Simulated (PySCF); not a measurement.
Calculation: ωB97X-D3(BJ)/def2-TZVP // B3LYP-D3(BJ)/def2-TZVP in PySCF. All species are isolated molecules in the gas phase. One relaxed conformer stands for a flexible species; it need not be the lowest. Delta-SCF ions had no search for a lower state. Excitations are Tamm–Dancoff values on a coarser integration grid. The basis has no diffuse functions, so Rydberg states are missing or too high.

Reference species (SMILES): `BC(C)B` (neutral, multiplicity 1).

| Quantity | Value |
|---|---|
| S1 oscillator strength | 0.011 |
| S1–T1 gap (TDA) | 0.58 eV |
| vertical ionisation energy (Delta-SCF) | 11.04 eV |

Changed species: `BB(C)C`.

### Question
Predict the effect on the S1 oscillator strength, S1–T1 gap (TDA) and vertical ionisation energy (Delta-SCF).

### Answer
the S1 oscillator strength stays essentially unchanged; the S1–T1 gap (TDA) rises by 0.08 eV, to 0.66 eV; the vertical ionisation energy (Delta-SCF) decreases by 0.95 eV, to 10.09 eV.
